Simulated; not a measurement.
trans-PdH2(CNMe)2 (C4H8N2Pd). The state is a triplet with charge 0. Geometry PBE-D4/def2-SVP.

```xyz
15

Pd    0.000    0.156    0.200
H    -1.122   -0.644   -0.674
C     0.139   -1.279    1.527
N     0.235   -2.288    2.147
C     0.342   -3.519    2.817
H    -0.446   -4.221    2.470
H     0.230   -3.384    3.913
H     1.332   -3.984    2.623
H     1.259   -0.404   -0.674
C    -0.166    1.785   -0.874
N    -0.254    2.629   -1.707
C    -0.364    3.588   -2.728
H    -0.180    3.124   -3.722
H     0.376    4.404   -2.583
H    -1.379    4.037   -2.736
```

In the def2 sets Pd takes a core potential, while STO-3G treats all electrons; there is no spin–orbit coupling. At HF/STO-3G the charge 0 triplet is spin-contaminated (final ⟨S²⟩ up to 2.13, 2.00 for a pure state). The name describes the singlet; other states may take another shape. At PBE0-D4/def2-TZVP a singlet of charge 0 lies 1.76 eV below the triplet, each at its own geometry.

Estimate the α-spin orbital energies around the gap (eV) with HF/STO-3G, PBE-D4/def2-TZVP, r2SCAN-D4/def2-TZVP, PBE0-D4/def2-TZVP, BHLYP-D4/def2-TZVP.


```
orbital  HF/STO-3G  PBE-D4/def2-TZVP  r2SCAN-D4/def2-TZVP  PBE0-D4/def2-TZVP  BHLYP-D4/def2-TZVP
 HOMO−5      -9.92             -8.32                -8.68              -9.77              -11.08
 HOMO−4      -8.76             -6.75                -6.98              -8.17               -9.69
 HOMO−3      -8.66             -6.57                -6.81              -8.15               -9.54
 HOMO−2      -8.60             -6.53                -6.77              -8.00               -9.37
 HOMO−1      -4.42             -3.64                -3.87              -4.58               -5.44
   HOMO      -4.01             -3.53                -3.75              -4.42               -5.25
   LUMO       7.89             -0.67                -0.51               0.28                1.26
 LUMO+1       8.26             -0.53                -0.33               0.38                1.31
 LUMO+2       8.29             -0.40                -0.16               0.59                1.37
 LUMO+3       9.02             -0.27                -0.06               0.64                1.46
 LUMO+4       9.84              0.04                 0.84               0.75                1.71
 LUMO+5      14.80              0.14                 0.87               0.92                1.82
 β HOMO      -7.41             -6.26                -6.47              -7.76               -9.07
 β LUMO       5.60             -2.81                -2.61              -1.85               -0.91
```

Cost: 5 timed runs behind this (inputs of 15 atoms) took 2.4 to 16 s of wall time each (median 13 s), on 4 threads of Intel Xeon Platinum 8259CL. For example: PBE-D4/def2-TZVP single point, 7.5 s; PBE0-D4/def2-TZVP single point, 13 s; r2SCAN-D4/def2-TZVP single point, 13 s; BHLYP-D4/def2-TZVP single point, 16 s. Launch command: `dft run in.yaml --threads 4 --pin off --events-out ev --progress --plain --max-ram 8704MiB`. Each time covers all that its run computed. The hosts were shared, so the times are rough. The program was a development build.
